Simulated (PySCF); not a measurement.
Ga(F)2(NHMe) (CH₄F₂GaN), SMILES [NH]([Ga]([F])[F])C. Atoms are numbered in the order given.

```xyz
9

Ga     0.0164    -0.3847     0.0000
F      1.0024    -1.8419     0.0000
F     -1.7304    -0.6090     0.0000
N      0.7280     1.2716     0.0000
C     -0.0153     2.5200     0.0000
H      1.7453     1.3646     0.0000
H      0.1987     3.1422     0.8987
H      0.1987     3.1422    -0.8987
H     -1.1035     2.3118     0.0000
```
Charge 0, spin multiplicity 1.

Coordinates come from a PBE-D3(BJ)/def2-SVP optimisation. The structure was generated by enumeration; whether it is a known compound was not checked. One conformer was computed; it need not be the lowest.

Calculation: CAM-B3LYP/def2-TZVP in PySCF.

Atomic charges (e):

| atom | meta-Löwdin | IAO | Mulliken | Löwdin |
|---|---|---|---|---|
| Ga1 | ___ | 1.29 | 0.80 | 0.20 |
| F2 | -0.50 | -0.53 | -0.38 | -0.12 |
| F3 | -0.50 | -0.53 | -0.38 | -0.12 |
| N4 | ___ | -0.64 | -0.40 | -0.14 |
| C5 | -0.20 | -0.27 | -0.26 | -0.35 |
| H6 | ___ | 0.27 | 0.23 | 0.18 |
| H7 | 0.11 | 0.13 | 0.12 | 0.11 |
| H8 | 0.11 | 0.13 | 0.12 | 0.11 |
| H9 | 0.12 | 0.15 | 0.14 | 0.13 |

### Question
Fill in the missing entries. (An estimate is asked for; the answer gives what the named calculation found.)

### Answer

- Ga1, meta-Löwdin: 1.15
- N4, meta-Löwdin: -0.52
- H6, meta-Löwdin: 0.24
